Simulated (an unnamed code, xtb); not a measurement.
# Ligand exchange: CH3FO + SiH(SiH3)F2 → CH4O + Si(SiH3)F3

Species: CH3FO `OCF`, singlet; SiH(SiH3)F2, singlet; CH4O (methanol) `CO`, singlet; Si(SiH3)F3, singlet. The partners trade F for H: C–F and Si–H bonds give way to C–H and Si–F.

Shapes, held fixed at every level: PBE0-D4/def2-TZVP. Flexible molecules stand in one conformer, not always the lowest. Programs: unnamed code, xtb 6.7.1. The zero-point and thermal change to 298 K, harmonic and unscaled (PBE0-D4/def2-TZVP), is +4.4 kJ/mol.

Problem. Estimate ΔH(298 K) of this reaction.

Solution. The highest level, CCSD(T)/CBS estimate, gives ΔH(298 K) = -202.0 kJ/mol; the levels span -202.0 to -157.2. The column of differences is taken from that level and isn't an error. No measured value is set beside it here. The CBS estimate extrapolates MP2 from def2-TZVPP and def2-QZVPP and adds CCSD(T) − MP2 in the triple-zeta set, cores frozen. CCSD(T)/CBS estimate lies outside the range of all other levels here, so it shouldn't be taken on trust. Core time is wall time times threads, on shared x86 and Arm servers, and rough.

| level | kind | ΔH(298 K) (kJ/mol) | less CCSD(T)/CBS estimate | core time (sum over the molecules) |
| --- | --- | --- | --- | --- |
| GFN1-xTB | semi-empirical | -157.2 | +44.8 | – |
| r2SCAN-D4/def2-TZVPP | meta-GGA | -194.1 | +7.9 | 44 s |
| B3LYP-D4/def2-TZVPP | global hybrid | -192.1 | +9.9 | 37 s |
| r2SCAN0-D4/def2-TZVPP | global hybrid | -197.0 | +5.0 | 47 s |
| wB97M-V/def2-TZVPP | range-separated hybrid | -194.0 | +8.0 | 93 s |
| wB97X-V/def2-TZVPP | range-separated hybrid | -188.7 | +13.3 | 68 s |
| CCSD/def2-SVP | coupled cluster or CI | -170.2 | +31.8 | – |
| CCSD(T)/def2-TZVPP | coupled cluster or CI | -196.9 | +5.1 | 13 min |
| CCSD(T)/CBS estimate | coupled cluster or CI | -202.0 | 0.0 | 18 min |

Run times (wall time), on various Arm Neoverse and Intel Xeon processors (where recorded): PBE0-D4/def2-TZVP vibrational analysis in the unnamed code (4 runs, 6 to 8 atoms), 24 s to 2.1 min each on 2 to 4 threads. Each time covers all that its run computed. Some hosts were shared, so the times are rough. The unnamed code was a development build.
